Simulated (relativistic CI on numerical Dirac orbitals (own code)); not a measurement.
## Slater and spin-orbit integrals, Sg11+

Calculated at this level of theory: Dirac-Coulomb-Breit CI, KLI orbitals optimised for each configuration, model QED, unscaled Slater integrals (own radial code, finite nucleus).

Slater integrals F^k, G^k are unscaled and averaged over j, outside the closed core [Xe] 4f14 5d10; ζ comes from projecting the Hamiltonian with its Breit term on Σ l·s of the shell.

- 5f9.6s2.6p6: F^2(5f,5f) = 130570, F^4(5f,5f) = 87492, F^6(5f,5f) = 65175, ζ(5f) = 9610.9 cm⁻¹; <r>(5f) = 0.7793, <r^2>(5f) = 0.6996 (bohr units).
- 5f11.6s2.6p4: F^2(5f,5f) = 128210, F^4(5f,5f) = 85749, F^6(5f,5f) = 63801, ζ(5f) = 8952.5, F^2(6p,6p) = 90248, F^2(5f,6p) = 82096, G^2(5f,6p) = 42545, G^4(5f,6p) = 33927, ζ(6p) = 185670 cm⁻¹; <r>(5f) = 0.7929, <r^2>(5f) = 0.7254, <r>(6p) = 1.19, <r^2>(6p) = 1.576 (bohr units).
- 5f10.6s2.6p5: F^2(5f,5f) = 129390, F^4(5f,5f) = 86621, F^6(5f,5f) = 64489, ζ(5f) = 9281, F^2(5f,6p) = 82495, G^2(5f,6p) = 42257, G^4(5f,6p) = 33806, ζ(6p) = 188950 cm⁻¹; <r>(5f) = 0.7861, <r^2>(5f) = 0.7123, <r>(6p) = 1.182, <r^2>(6p) = 1.557 (bohr units).

Averages of the first 8 configurations, taken without configuration mixing, which lowers the lowest level and can move excited configurations by several eV; other configurations of the list can lie among them:

```
 Configuration  Parity  States  Average energy above the lowest level (eV)
   5f9.6s2.6p6     odd    2002                                        44.2
  5f11.6s2.6p4     odd    5460                                        34.2
  5f10.6s2.6p5     odd    6006                                        38.1
   5f11.6s.6p5    even    4368                                        93.9
      5f11.6p6     odd     364                                       157.6
   5f10.6s.6p6    even    2002                                        99.9
5f8.6s2.6p6.7s    even    6006                                       135.5
   5f10.6p6.7s    even    2002                                       244.8
```

Time and hardware: the calculation behind this took 2.1 s of wall time on one thread (processor not recorded).
